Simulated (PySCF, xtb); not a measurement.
In(H)2(Me)(NH3) (CH8InN), SMILES N.[CH3][InH2] (of its parts, which are bonded in the computed structure), neutral, multiplicity 1.

Harmonic wavenumbers (cm⁻¹) from GFN2-xTB in xtb 6.7.1 at its own minimum, in rising order: 58, 74, 76, 211, 234, 303, 321, 435, 467, 503, 639, 659, 679, 1180, 1246, 1452, 1463, 1503, 1508, 1509, 1586, 2960, 2963, 2972, 3387, 3402, 3406.

### Question
What does PBE0-D3(BJ)/def2-SVP in PySCF give at its own minimum? (An estimate is asked for; the answer gives what the named calculation found.)

### Answer
49, 67, 99, 278, 285, 346, 438, 490, 568, 588, 621, 694, 717, 1146, 1182, 1434, 1437, 1629, 1630, 1724, 1738, 3053, 3160, 3162, 3511, 3645, 3646. Paired by order, the mean absolute difference is 92 cm⁻¹ and the zero-point energies are 50.3 and 53.4 kcal/mol.
